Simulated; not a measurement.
Ionisation ladder of iodine, from I44+ to I52+. Each ion is in the ground configuration listed by NIST, and IE = E(next ion) - E(this ion), with E = 0 for the bare nucleus. Calculated with a radial shooting solver on a logarithmic mesh with Libxc functionals: Dirac Kohn-Sham, BLYP, spin-unpolarised, spherical densities, finite nucleus; open shells fill j = l - 1/2 first; Fermi nuclear charge, rms radius 4.75 fm.

| species | configuration | E (hartree) | IE, Delta-SCF (eV) | -e(HOMO) (eV) | HOMO | <r> HOMO (bohr) | IE, NIST (eV) | kind | error (eV) |
|---|---|---|---|---|---|---|---|---|---|
| I44+ | [He] 2s2 2p5 | -5077.34096 | 7581.3 | 7466.0 | 2p3/2 | 0.101 | 7563 | theory | +18.3 |
| I45+ | [He] 2s2 2p4 | -4798.73192 | 7813.3 | 7697.0 | 2p3/2 | 0.1000 | 7811 | theory | +2.3 |
| I46+ | [He] 2s2 2p3 | -4511.59987 | 8046.8 | 7929.8 | 2p3/2 | 0.0992 | 8044 | theory | +2.8 |
| I47+ | [He] 2s2 2p2 | -4215.88502 | 8624.3 | 8500.3 | 2p1/2 | 0.0932 | 8601 | theory | +23.3 |
| I48+ | [He] 2s2 2p1 | -3898.94801 | 8872.3 | 8748.4 | 2p1/2 | 0.0925 | 8867 | theory | +5.3 |
| I49+ | [He] 2s2 | -3572.89579 | 9229.6 | 9129.1 | 2s1/2 | 0.110 | 9196 | theory | +33.6 |
| I50+ | [He] 2s1 | -3233.71494 | 9422.3 | 9328.8 | 2s1/2 | 0.110 | 9421.1 | theory | +1.2 |
| I51+ | [He] | -2887.45315 | 38888 | 38463 | 1s1/2 | 0.0271 | 38717.0 | theory | +171.0 |
| I52+ | 1s1 | -1458.34400 | 39684 | 39306 | 1s1/2 | 0.0269 | 39721.5 | theory | -38.0 |

Reference values: NIST Atomic Spectra Database (exp. = measured, semi-emp. = semi-empirical, theory = theoretical value adopted there). The ionisation energy per charge of the ion left behind rises most, in proportion, at I51+ ([He]), from 184.75 to 747.85 eV. Spin polarisation and multiplet splitting are left out, so open shells lie too high by an amount that depends on their filling.

Beside tabulated values, note that spin-unpolarised runs miss the spin-polarisation part of the exchange energy of open shells.

Run times: 9 timed runs behind this needed 0.01 to 0.04 s of wall time each (median 0.03 s), on one thread (processor not recorded).
